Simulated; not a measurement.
The gradient vanishes at this geometry of Zn(Et)(SH).

```xyz
10

Zn    -1.3798     0.2190     0.2797
C      0.5495     0.2993     0.5929
C      1.4325    -0.0506    -0.6130
H      0.7625    -0.3738     1.4393
H      0.7693     1.3174     0.9538
H      1.2593     0.6265    -1.4623
H      1.2519    -1.0735    -0.9745
H      2.5031     0.0177    -0.3582
S     -3.5396     0.1697    -0.0763
H     -3.6085    -1.1519     0.2186
```
Charge 0, spin multiplicity 1.

### Question
Is this stationary point a minimum or a saddle point for PBE/def2-TZVP, restricted? Give the evidence from the Hessian.

### Answer
Minimum. Modes (cm⁻¹): 43, 77, 101, 226, 235, 360 (the lowest ones).
